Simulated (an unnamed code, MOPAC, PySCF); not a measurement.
Pair of molecules: GeH4 (SMILES [GeH4]) (first 5 atoms) with CH6Si (SMILES C[SiH3]); geometry from B3LYP-D3(BJ)/def2-TZVP, rigid monomers moved along the line of their centres of mass till Ge1···H10 is 2.91 Å.
(charge 0, multiplicity 1):
```xyz
13

Ge     0.18698    -0.15006     0.20539
H      0.70287    -1.19527     1.20463
H      0.86881    -0.35826    -1.15467
H      0.49695     1.25767     0.73187
H     -1.33267    -0.31166     0.04504
C     -1.25872     0.31449     3.59210
Si     0.49246    -0.08573     4.13479
H     -1.42131     1.39342     3.56723
H     -1.98398    -0.12059     4.28224
H     -1.46669    -0.08140     2.59700
H      1.48245     0.56984     3.24770
H      0.72941    -1.54912     4.09866
H      0.72247     0.39097     5.52081
```

Counterpoise-corrected where a basis set is named; no monomer relaxation. Rows marked so take none.

Cores are frozen in the correlated methods. Filled d and f shells under p-block atoms count as core. CBS: X⁻³ extrapolation of the correlation energy, Hartree–Fock from the larger set. Rows in 3-21G, 6-31G*, LANL2DZ carry no dispersion term and start afresh at each structure (6-31G* with six Cartesian d functions); the Pople sets are all-electron and without relativity. MP2/6-31G* freezes PySCF's default core, which leaves 3d correlated. LANL2DZ brings its own core potentials from Na on. The state reached by PM6 isn't checked.

Programs: unnamed code; MOPAC for PM6 (differences of heats of formation); PySCF for 3-21G rows, 6-31G* rows, LANL2DZ rows, the dispersion terms.

Other levels give for the interaction energy: PBE/def2-TZVPPD 3.8; B3LYP/def2-TZVPPD 9.5; B3LYP-D3(BJ)/def2-TZVPPD -4.1; wB97M-V/def2-TZVPPD -3.3; MP2/CBS(def2-SVPD, def2-TZVPPD) + ΔCCSD(T)/def2-SVPD -1.5 kJ/mol.

### Question
What do these common cheap choices give for the same quantity: PM6, HF/6-31G*, B3LYP/3-21G (no counterpoise), B3LYP/6-31G*, B3LYP/6-31G* (no counterpoise), B3LYP/LANL2DZ (no counterpoise), MP2/6-31G*, MP2/6-31G* (no counterpoise)?

### Answer
PM6 381.4; HF/6-31G* 13.4; B3LYP/3-21G (no counterpoise) 1.7; B3LYP/6-31G* 10.2; B3LYP/6-31G* (no counterpoise) 8.3; B3LYP/LANL2DZ (no counterpoise) 9.7; MP2/6-31G* 7.2; MP2/6-31G* (no counterpoise) 2.6 kJ/mol. They span 1.7 to 381.4 kJ/mol.
